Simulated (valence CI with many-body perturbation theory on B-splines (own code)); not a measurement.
# Cn⁹⁺: magnetic and hyperfine properties of the levels

Computed by relativistic CI+MBPT: three valence electrons over a frozen Dirac-Fock core [Rn] 5f14, a basis of 9 s, 9 p, 10 d, 8 f, 5 g, 3 h, 1 i functions for each j, with the one-electron correlation potential Σ1 (screened to all orders), the two-electron term Σ2, the three-electron term Σ3, Breit, model QED; selected single and double excitations, second order for the rest, scaled by the run's own slope (own B-spline code, finite nucleus).

No measured levels were compared; by estimate terms of the open shell hold to 2 to 4 % of their energy, and close levels can change places. Core correlation moves these levels by up to 14000 cm⁻¹, and in measured spectra 5 to 20 % of such shifts remained as error; rates that hang on mixing are uncertain with them. The list stops below the first excitations out of the core. The start configuration was taken from a lighter ion of the sequence.

A/g_I is the dipole constant over the nuclear g factor μ/I (μ in nuclear magnetons, uniformly magnetised nucleus), B/Q the quadrupole constant per barn. Both hold the static response of the core; the bare values leave it out. Large factors of s and p1/2 electrons are usually good to 5 to 10 %; those of open d and f shells near neutrality can be off by tens of per cent, and small factors of p3/2, d and f electrons come from cancelling terms and can be off by a factor of two or in sign, in half-filled shells by more. B is blank for J = 1/2, where it vanishes, and for nearly pure S terms. Energies count from the lowest level.

Levels are named by their leading jj configuration (3d3/2^4 stands for four electrons in 3d with j = 3/2), which in mixed levels can hold well under half, so a name can repeat and another be missing. Letters in brackets count levels of one name in rising energy.

```
                        Level  E (cm⁻¹)      g  A/g_I (MHz)  A/g_I bare  B/Q (MHz/b)  B/Q bare
              (6d3/2^3) J=3/2       0.0  0.676         5520        5040        -4000     -3600
    (6d3/2^2 6d5/2) J=5/2 [a]     31532  1.054         1270        2850        -2270     -2210
        (6d3/2^2 6d5/2) J=3/2     37321  1.213        -1410        1940         -530      -483
        (6d3/2^2 6d5/2) J=7/2     40970  1.068          802        2970         1170       541
        (6d3/2^2 6d5/2) J=1/2     41806  1.819        -6640       -2080                       
        (6d3/2^2 6d5/2) J=9/2     42277  1.060          876        3250         3900      2670
    (6d3/2^2 6d5/2) J=5/2 [b]     61855  1.331        -2410        1630         6040      4750
    (6d3/2 6d5/2^2) J=7/2 [a]     72367  1.095          835        2210         -531      -475
        (6d3/2 6d5/2^2) J=9/2     76469  1.142         87.3        2340         1140       599
    (6d3/2 6d5/2^2) J=3/2 [a]     80361  1.152        -1070        2070        -3970     -3360
        (6d3/2 6d5/2^2) J=1/2     81399  1.516        -1830         257                       
       (6d3/2 6d5/2^2) J=11/2     86030  1.090          700        2700         8590      7370
    (6d3/2 6d5/2^2) J=5/2 [a]     86211  1.216        -15.7         956         5320      4700
    (6d3/2 6d5/2^2) J=5/2 [b]     91362  1.117         1960        4430        -1550     -1370
    (6d3/2 6d5/2^2) J=7/2 [b]     93606  1.105          279        2630         1990      1770
    (6d3/2 6d5/2^2) J=3/2 [b]    108800  1.005          971        3730         4180      3610
              (6d5/2^3) J=9/2    116470  1.150          490        2100          841       828
              (6d5/2^3) J=3/2    129380  1.013          792        1540         1320      1410
           (6d3/2^2 7s) J=3/2    136880  0.484       -65100      -58500         96.7       149
              (6d5/2^3) J=5/2    139070  1.165         1260        3040          723       818
           (6d3/2^2 7s) J=5/2    143140  1.042        64400       60800         91.5      47.9
           (6d3/2^2 7s) J=1/2    160470  2.333       322000      300000                       
   (6d3/2 6d5/2 7s) J=7/2 [a]    174880  1.225        45500       43600         1630      1000
   (6d3/2 6d5/2 7s) J=5/2 [a]    180080  1.133        -4610       -2250          282      -259
   (6d3/2 6d5/2 7s) J=3/2 [a]    185130  1.586        59600       56500         3320      2600
       (6d3/2 6d5/2 7s) J=9/2    188320  1.221        40100       39000         8160      6630
   (6d3/2 6d5/2 7s) J=5/2 [b]    189310  1.175        33000       32000        -1340     -1280
   (6d3/2 6d5/2 7s) J=3/2 [b]    195550  1.049       -14900      -12400        -2890     -2690
   (6d3/2 6d5/2 7s) J=7/2 [b]    195880  0.960       -33300      -28400         8400      7400
       (6d3/2 6d5/2 7s) J=1/2    201470  1.086       -88000      -81400                       
           (6d5/2^2 7s) J=9/2    220700  1.223        40700       38500         5710      5060
           (6d5/2^2 7s) J=5/2    228500  1.335        71000       66500        -2640     -2250
           (6d5/2^2 7s) J=7/2    231060  1.083       -37200      -32400         4340      3630
           (6d5/2^2 7s) J=3/2    238170  1.149       -66400      -57800        -2210     -2100
        (6d3/2^2 7p1/2) J=5/2    246210  0.741        29200       27700          185       118
           (6d5/2^2 7s) J=1/2    255390  1.918       354000      325000                       
        (6d3/2^2 7p1/2) J=3/2    256490  0.765       -18500      -16000          277       358
        (6d3/2^2 7p1/2) J=1/2    270900  0.672       123000      114000                       
(6d3/2 6d5/2 7p1/2) J=7/2 [a]    288690  1.020        17500       17800         1220       806
(6d3/2 6d5/2 7p1/2) J=5/2 [a]    289630  1.096        -9900       -6860          327       141
```

The run behind this took 2.6 min of wall time on one thread of Intel Xeon at 2.3 GHz. The host was shared, so the time is rough.
